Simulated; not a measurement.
Reactions of AlF2HO, SMILES `[OH][Al]([F])[F]`.

Computed with an electronic-structure code on PBE0-D4/def2-TZVP structures; ΔE is electronic, products minus reactants. CBS: MP2 limit from def2 TZ/QZ plus the TZ coupled-cluster correction, frozen cores. This one scheme is used for every species. Functionals use def2-TZVPP. B3LYP here is the variant with VWN-RPA as its local correlation; programs differ in this. Open shells (•) are unrestricted, without spin–orbit coupling. def2 core potentials past Kr. For Se, Te outer-core shells are correlated without core-valence functions, which leaves a few kJ/mol of doubt a bond. Scalar relativity is left out up to krypton. Each species was taken in one conformer, which may not be the lowest. Close contacts that the SMILES don't draw, and that count in the energies: H···Al 1.92 Å in `B[S][Al]([F])[F]`.

```
                                                                       reaction  ωB97X-V (kJ/mol)  CCSD/CBS(def2) (kJ/mol)  B3LYP-D4 (kJ/mol)  B2PLYP (kJ/mol)
                       `[OH][Al]([F])[F]` + `[CH3]`• → `[O][Al]([F])[F]`• + CH₄                63                       77                 66               72
`[OH][Al]([F])[F]` + `CC[SiH2][SiH3]` → `C[CH2][Al]([OH])[F]` + `F[SiH2][SiH3]`                50                       54                 50               50
                           `[OH][Al]([F])[F]` + `BS` → `B[S][Al]([F])[F]` + H₂O                29                       27                 37               38
                         `[OH][Al]([F])[F]` + H₂Te → `[OH][Al]([F])[TeH]` + H–F                67                       63                 69               72
                          `[OH][Al]([F])[F]` + H₂Se → `[F][Al]([F])[SeH]` + H₂O                17                       13                 18               21
```

Task: Give the CCSD(T)/CBS values in the same order. (Best estimate.)

Result: Computed: 79, 56, 21, 60, 11 kJ/mol.

Largest T1 diagnostic: 0.015, for `B[S][Al]([F])[F]`.

Wall times of runs on species here (2 to 14 atoms): PBE0-D4/def2-TZVPP single point (15 runs), 0.15 to 4.2 s each on 2 to 4 threads; wB97X-V/def2-TZVPP single point (15 runs), 0.4 to 14 s each on 2 to 4 threads; CCSD(T)/def2-TZVPP single point (15 runs), 0.25 s to 2.6 min each on 2 to 4 threads, plus one NVIDIA H100 GPU for one of the runs; PBE0-D4/def2-TZVP vibrational analysis (15 runs), 0.8 s to 3.1 min each on 2 to 4 threads. They ran on various AMD EPYC, Arm Neoverse and Intel Xeon processors (where recorded). Some hosts and some GPUs were shared with other jobs. The program was a development build.
